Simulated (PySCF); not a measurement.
## How methods differ on the ionisation energy of Hs¹⁰⁶⁺

Hs¹⁰⁶⁺ 1s2 (1S) → Hs¹⁰⁷⁺ 1s1 (2S), as a difference of total energies. Calculation: PySCF 2.14, in an uncontracted even-tempered set (15 s from 460 bohr⁻², ratio 2.2; 7 p from 700 bohr⁻², ratio 2.4; 4 d from 2100 bohr⁻², ratio 2.4; 3 f from 3100 bohr⁻², ratio 2.4; 3 g from 4700 bohr⁻², ratio 2.4); the spin-free X2C one-electron Hamiltonian (Gaussian nucleus). Correlated levels: nothing frozen; virtual orbitals above 40 to 60 times the deepest correlated orbital energy dropped. The calculations carry no spin-orbit coupling.

```
                 method  ionisation energy (eV)
                    UHF                192490.1
                    LDA                192346.9
                    PBE                192575.6
                   PBE0                192554.3
                 r2SCAN                192550.9
                r2SCANh                192545.0
                  B97-3                192562.3
    MP2 (all electrons)                192494.0
SCS-MP2 (all electrons)                192494.7
```

Q: How much does correlation contribute at MP2 (all electrons)?

A: 192494.0 − (192490.1) = 3.9 eV, measured against UHF.

For this ion Breit and QED terms and the two-electron picture change, all absent here, outweigh the differences among the correlated methods.

For comparison: 191784 ± 12 eV (theoretical estimate listed by NIST; NIST Atomic Spectra Database, ionization energies).
